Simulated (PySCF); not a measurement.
# Two-component Hartree-Fock for Cf⁷¹⁺ (californium, charge +71)

Start: [Ar] 3d9; 3d3/2 filled at m_j = -3/2, -1/2, +1/2, +3/2; 3d5/2 filled at m_j = -3/2, -1/2, +1/2, +3/2, +5/2. Calculated with PySCF 2.14 in an even-tempered Gaussian basis (15 s from 26 bohr⁻², ratio 2.8; 13 p from 34 bohr⁻², ratio 2.8; 8 d from 34 bohr⁻², ratio 2.8; 3 f from 120 bohr⁻², ratio 3): generalised Hartree-Fock with the X2C-1e Hamiltonian and a Gaussian nucleus; one run each with spin-orbit coupling (SO) switched off, then screened by Boettger's factors.

| spinor shell | electrons | ε, spin-free (eV) | ε, screened SO (eV) | weight of nominal j (screened SO) | rms radius, screened SO (bohr) |
| --- | --- | --- | --- | --- | --- |
| 1s1/2 | 2 | -140916.3 | -140801.6 | 1.000 | 0.0138 |
| 2s1/2 | 2 | -31149.8 | -31113.9 | 1.000 | 0.0559 |
| 2p1/2 | 2 | -26283.7 | -30248.1 | 1.000 | 0.0465 |
| 2p3/2 | 4 | -26283.7 | -24947.2 | 1.000 | 0.0568 |
| 3s1/2 | 2 | -11435.4 | -11425.1 | 1.000 | 0.140 |
| 3p1/2 | 2 | -10060.2 | -11051.8 | 1.000 | 0.133 |
| 3p3/2 | 4 | -10060.2 | -9714.3 | 1.000 | 0.152 |
| 3d3/2 | 4 | -9026.4 | -9183.8 | 0.999 | 0.130 |
| 3d5/2 | 5 | -9026.4 | -8918.3 | 1.000 | 0.134 |

| quantity | spin-free | screened SO |
| --- | --- | --- |
| E (hartree) | -27940.11033 | -28070.36085 |
| M_J | 5/2 | 5/2 |
| ⟨J²⟩ | 8.750 | 8.750 |
| ⟨L²⟩ | 6.000 | 6.230 |
| ⟨S²⟩ | 0.750 | 0.980 |

Each row is a mean over spinors that exchange with the open shell spreads, by up to 37.305 eV (3p3/2).

Breit and QED terms are absent; they matter most for the inner s and p1/2 levels.

Densities and radii are taken from the X2C orbitals without a picture-change correction, which distorts them close to the nucleus.

Without spin-orbit coupling the j labels of p, d and f shells carry no meaning; the spin-free column gives the mean over the occupied spinors of each nl shell.

Of two timed runs behind this, the shorter took 5.5 s of wall time and the longer 5.6 s, on one thread of Arm Neoverse V2. The hosts were shared with other jobs, which can slow a run. Work shared with other runs, such as the integrals, isn't counted.
